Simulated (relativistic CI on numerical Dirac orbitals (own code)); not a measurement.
Forbidden lines of Fm LXXXVII

Method of calculation: Dirac-Coulomb-Breit CI, orbitals from a KLI potential per configuration, model QED, unscaled Slater integrals (own radial code, finite nucleus).

Configuration list (outside the closed core [Ne]): 3s²3p², 3s²3p3d, 3s3p³, 3s²3d², 3p⁴, 3s3p²3d, 3p²3d², 3s3p3d², 3p³3d, 3s²3d4s, 3s²3d4p, 3s²3p4s, 3s3p3d4s, 3s²3p4p, 3p³4s, 3s3p3d4p. Levels of other configurations are missing.

| λ vac (nm) | Lower | Upper | Type | A (s⁻¹) | E lower (Ry) | E upper (Ry) |
| --- | --- | --- | --- | --- | --- | --- |
| 0.54718 | 3s3p²3d ³D2 [9] | 3p²3d² ³P0 [87] | E2 | 2.12e+10 | 162.992 | 329.530 |
| 0.55703 | 3s3p²3d ³D2 [9] | 3p²3d² ³F2 [80] | E2 | 1.35e+10 | 162.992 | 326.587 |
| 0.55909 | 3s²3p² ³P0 [1] | 3s3p²3d ³D2 [9] | E2 | 6.81e+09 | 0.000 | 162.992 |
| 0.56454 | 3s²3p² ¹D2 [3] | 3s3p²3d ³G4 [30] | E2 | 5.40e+09 | 117.992 | 279.410 |
| 0.75220 | 3s²3p² ³P1 [2] | 3s²3p² ¹S0 [15] | M1 | 3.65e+10 | 117.085 | 238.232 |
| 0.75787 | 3s²3p² ¹D2 [3] | 3s²3p² ¹S0 [15] | E2 | 4.74e+09 | 117.992 | 238.232 |
| 0.76612 | 3s²3p² ³P1 [2] | 3s²3p² ³P2 [14] | M1 | 1.75e+10 | 117.085 | 236.030 |
| 0.77201 | 3s²3p² ¹D2 [3] | 3s²3p² ³P2 [14] | E2 | 3.06e+09 | 117.992 | 236.030 |
| 0.77201 | 3s²3p² ¹D2 [3] | 3s²3p² ³P2 [14] | M1 | 1.75e+10 | 117.992 | 236.030 |
| 0.77231 | 3s²3p² ³P0 [1] | 3s²3p² ¹D2 [3] | E2 | 1.74e+09 | 0.000 | 117.992 |
| 0.77829 | 3s²3p² ³P0 [1] | 3s²3p² ³P1 [2] | M1 | 2.29e+10 | 0.000 | 117.085 |
| 0.78253 | 3s²3p3d ³P°2 [10] | 3s²3p3d ³F°4 [38] | E2 | 1.27e+09 | 166.812 | 283.263 |
| 0.78446 | 3s²3p3d ³F°3 [11] | 3s²3p3d ³F°4 [38] | M1 | 1.74e+10 | 167.097 | 283.263 |
| 0.79132 | 3s3p²3d ³D3 [12] | 3s3p²3d ³G5 [52] | E2 | 1.62e+09 | 187.760 | 302.918 |
| 0.79614 | 3s3p²3d ³D1 [8] | 3s3p²3d ⁵D0 [27] | M1 | 1.87e+10 | 162.124 | 276.584 |
| 0.80892 | 3s3p²3d ³D3 [12] | 3s3p²3d ⁵D4 [48] | M1 | 1.82e+10 | 187.760 | 300.412 |

Terms are leading LS components. Brackets give the number of a level in order of energy, since labels repeat. The list gives strong lines, with weight on those to low levels, among the lowest 200 of 552 levels, so that lines to higher ones, which can be the strongest, are missing. Levels whose partners in the same complex of configurations lie outside the list can be far off, and so can their lines. Rates are taken at the computed energies, electric ones in the length gauge.

At this charge energies of transitions that change n are usually good to better than 1 %, and those within a shell (Δn = 0) to a few per cent.

LS names give the leading component of a level, which can be under half, so a name can repeat, a term be missing and a line seem to break the LS rules.

Cost: the run behind this needed 1.2 s (wall time) on one thread (processor not recorded).
